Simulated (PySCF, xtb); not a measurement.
C4H4BN, SMILES C#CB1C=NC1.

GFN2-xTB in xtb at its own geometry gives an orbital gap of 2.68 eV and a dipole moment of 1.21 D.

The structure is a stationary point at B3LYP-D3(BJ)/def2-SVP. The structure was generated by enumeration, and PubChem lists no compound with its InChIKey, so it may never have been made.

Question: What does PySCF with PBE/def2-TZVP give? (Estimate from the structure and the level; the computed values follow.)

Answer: gap 2.94 eV (levels -6.03 and -3.08 eV), dipole 1.42 D.
